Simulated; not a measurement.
```yaml
crystal:
  periodic: [false, false, false]
  atoms:
    - {symbol: Au, position_ang: [-0.006054, 0.001924, -0.639791]}
    - {symbol: C, position_ang: [0.010992, -0.003309, 1.256666]}
    - {symbol: O, position_ang: [0.021686, -0.006688, 2.396633]}
    - {symbol: Br, position_ang: [-0.026623, 0.008073, -3.013497]}
basis:
  gaussian: {orbitals: def2-SVP}
hamiltonian: {xc: {name: B3LYP-D3}}
scf: {lower_state_search: off}
output: {forces: true}
```

```sh
$ dft run in.yaml --threads 4 --pin off --events-out ev --progress --plain --max-ram 3916MiB
```

Output, abridged:

```
Error: YAML parse error: error: line 10 column 19: hamiltonian.xc: no functional is named "B3LYP-D3"; the names, which are not case-sensitive, are SVWN5, SPW92, PBE, PBE0, PBEsol, revPBE, revPBE0, RPBE, rPW86-PBE, HSE06, wPBEh, LC-wPBE, HISS, HF, BLYP, B3LYP, B3LYP5, BHLYP, CAM-B3LYP, r2SCAN, r2SCANh, r2SCAN0, r2SCAN50, B97, wB97, wB97X, wB97X-V, B97M-V, wB97M-V, B2PLYP, B2GP-PLYP, PBE0-DH, PBE-QIDH
 8 | basis:
 9 |   gaussian: {orbitals: def2-SVP}
10 | hamiltonian: {xc: {name: B3LYP-D3}}
11 | scf: {lower_state_search: off}
12 | output: {forces: true}
```

In this input the method's name isn't one that the program takes here. The input was rejected before any iteration.

The run behind this (4 atoms in its input) lasted 0.05 s of wall time on 4 threads of Arm Neoverse N1. The host was shared, so the time is rough. The program was a development build.
